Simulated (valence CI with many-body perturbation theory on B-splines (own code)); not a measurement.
# Questions on Bh CI

Level of theory: configuration interaction combined with many-body perturbation theory (CI+MBPT): five valence electrons over a frozen Dirac-Fock core [He], radial functions for each j: 9 s, 9 p, 8 d, 6 f, 3 g, 1 h, with the one-electron correlation potential Σ1 (screened to all orders), the two-electron term Σ2, the three-electron term Σ3, Breit, model QED; selected single and double excitations, second order for the rest (own B-spline code, finite nucleus).

The last digits are not significant, and no measured levels were compared; by estimate large intervals hold to a few tenths of a per cent, small ones and those within an open d or f shell to about a per cent. Among the levels kept, up to 1500 cm⁻¹ of a level comes from second order outside the variational space, and about a tenth of that is noise between levels of different J, which matters for small intervals.

Levels are named by their leading jj configuration (3d3/2^4 stands for four electrons in 3d with j = 3/2), which in mixed levels can hold well under half, so a name can repeat and another be missing.

Rates and lifetimes use the calculated energies. Strong lines usually hold to 10 to 20 %, long lifetimes can be off by a factor of two.

Question: What is the ground level?

Answer: (2s^2 2p1/2^2 2p3/2) J=3/2, composition 50 % 2s2 2p3 2P° + 28 % 2s2 2p3 2D° + 23 % 2s2 2p3 4S°, g = 1.259.

Question: How well does LS coupling describe the low levels?

Answer: Among the lowest 20 levels the leading LS term, summed over configurations, holds 64 % on average. For single configurations the figures are 64 % in LS and 100 % in jj coupling. Terms mix most in the J = 3/2 level at 20410 eV, where the leading one holds 36 %.

Question: Name the longest-lived excited levels whose lifetime is computed, and their main decay.

Answer: (2s^2 2p1/2 2p3/2^2) J=5/2 at 8642 eV lives 990 fs, mostly by M1 to (2s^2 2p1/2^2 2p3/2) J=3/2.

Question: Where does the other parity begin?

Answer: At (2s 2p1/2^2 2p3/2^2) J=5/2, 9247 eV.

Question: What is the ionisation energy?

Answer: 36800 eV; NIST lists 36800 ± 500 eV (theoretical).

Question: What are the static dipole polarisabilities of the lowest levels?

Answer: (2s^2 2p1/2^2 2p3/2) J=3/2 6.65e-06 (tensor 8.6e-07) bohr³, of which the core gives 3.01e-08.

Question: Among levels below 30240 eV, which E1 lines absorb most strongly from the ground level?

Answer: to (2s^2 2p1/2^2 3d5/2) J=5/2 at 0.05879 nm, f = 0.530; to (2s^2 2p1/2 2p3/2 3d3/2) J=5/2 at 0.04237 nm, f = 0.401; to (2s 2p1/2^2 2p3/2^2) J=3/2 at 0.1314 nm, f = 0.277.

The calculation behind this needed 4.7 min (wall time) on one thread of Intel Xeon Platinum 8259CL (Skylake/Cascade Lake). The host was shared with other jobs, which can slow a run.
